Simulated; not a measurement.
Reactions of CH₁₀B₂Si₂, SMILES `B[SiH2]B[SiH2]C`.

Gas-phase electronic energies from the program, PBE0-D4/def2-TZVP geometries. CBS: MP2 limit from def2 TZ/QZ plus the TZ coupled-cluster correction, frozen cores. This one scheme is used for every species. Functionals use def2-TZVPP. Scalar relativity is left out up to krypton. One conformer a species, not always the lowest.

```json
{"reaction": "`B[SiH2]B[SiH2]C` → `B[SiH2]B` + `C[SiH]`", "ωB97M-V (kcal/mol)": "52.3", "ωB97X-V (kcal/mol)": "56.3", "r2SCAN-D4 (kcal/mol)": "59.1", "B2PLYP (kcal/mol)": "51.5"}
{"reaction": "`B[SiH2]B[SiH2]C` + `N[PH][AlH2]` → `C[SiH2]N[PH][AlH2]` + `B[SiH2]B`", "ωB97M-V (kcal/mol)": "-16.4", "ωB97X-V (kcal/mol)": "-15.6", "r2SCAN-D4 (kcal/mol)": "-14.4", "B2PLYP (kcal/mol)": "-16.9"}
{"reaction": "`B[SiH2]B[SiH2]C` → `BC([SiH3])B[SiH3]`", "ωB97M-V (kcal/mol)": "-22.6", "ωB97X-V (kcal/mol)": "-19.8", "r2SCAN-D4 (kcal/mol)": "-19.8", "B2PLYP (kcal/mol)": "-19.6"}
{"reaction": "`B[SiH2]B[SiH2]C` + H₂O → `B[SiH2]BO` + `C[SiH3]`", "ωB97M-V (kcal/mol)": "-37.7", "ωB97X-V (kcal/mol)": "-36.9", "r2SCAN-D4 (kcal/mol)": "-36.4", "B2PLYP (kcal/mol)": "-39.0"}
{"reaction": "`B[SiH2]B[SiH2]C` + `N[SiH3]` → `B[SiH2]N[SiH3]` + `B[SiH2]C`", "ωB97M-V (kcal/mol)": "-12.7", "ωB97X-V (kcal/mol)": "-12.4", "r2SCAN-D4 (kcal/mol)": "-9.4", "B2PLYP (kcal/mol)": "-13.0"}
{"reaction": "`B[SiH2]B[SiH2]C` + HCl → `B[SiH2]Cl` + `B[SiH2]C`", "ωB97M-V (kcal/mol)": "-22.9", "ωB97X-V (kcal/mol)": "-22.7", "r2SCAN-D4 (kcal/mol)": "-20.0", "B2PLYP (kcal/mol)": "-23.5"}
{"reaction": "`B[SiH2]B[SiH2]C` → `BB[SiH2]C` + `[SiH2]`", "ωB97M-V (kcal/mol)": "44.7", "ωB97X-V (kcal/mol)": "49.4", "r2SCAN-D4 (kcal/mol)": "51.5", "B2PLYP (kcal/mol)": "44.9"}
{"reaction": "`B[SiH2]B[SiH2]C` → `B[SiH](B)[SiH2]C`", "ωB97M-V (kcal/mol)": "-6.6", "ωB97X-V (kcal/mol)": "-6.1", "r2SCAN-D4 (kcal/mol)": "-7.8", "B2PLYP (kcal/mol)": "-6.7"}
{"reaction": "`B[SiH2]B[SiH2]C` + `[NH2][ZnH]` → `C[SiH2][NH][ZnH]` + `B[SiH2]B`", "ωB97M-V (kcal/mol)": "-18.7", "ωB97X-V (kcal/mol)": "-17.9", "r2SCAN-D4 (kcal/mol)": "-16.9", "B2PLYP (kcal/mol)": "-19.2"}
{"reaction": "`B[SiH2]B[SiH2]C` + `C[SiH2]N` → `BN[SiH2]C` + `C[SiH2]B[SiH3]`", "ωB97M-V (kcal/mol)": "-38.5", "ωB97X-V (kcal/mol)": "-37.5", "r2SCAN-D4 (kcal/mol)": "-36.5", "B2PLYP (kcal/mol)": "-38.8"}
```

(1) Give the CCSD(T)/CBS values in the same order. (Best estimate.)

Largest T1 diagnostic: 0.016, for `[NH2][ZnH]`.

Results:

(1) The calculation gave: 54.1, -16.0, -20.5, -34.9, -12.0, -21.6, 48.1, -6.6, -18.3, -37.2 kcal/mol.

Wall-clock times of runs on species here (2 to 15 atoms): PBE0-D4/def2-TZVPP single point (22 runs), 0.2 to 5.5 s each on 2 to 4 threads; r2SCAN-D4/def2-TZVPP single point (22 runs), 0.45 to 8.5 s each on 2 to 4 threads; wB97X-V/def2-TZVPP single point (22 runs), 0.5 to 14 s each on 2 to 4 threads; wB97M-V/def2-TZVPP single point (22 runs), 0.55 to 20 s each on 2 to 4 threads; CCSD(T)/def2-TZVPP single point (20 runs), 0.25 s to 20 min each on 2 to 4 threads, plus one NVIDIA H100 GPU for one of the runs; PBE0-D4/def2-TZVP vibrational analysis (18 runs), 0.8 s to 4.6 min each on 2 to 4 threads. They ran on various AMD EPYC, Arm Neoverse and Intel Xeon processors (where recorded). Some hosts and some GPUs were shared with other jobs. The program was a development build.
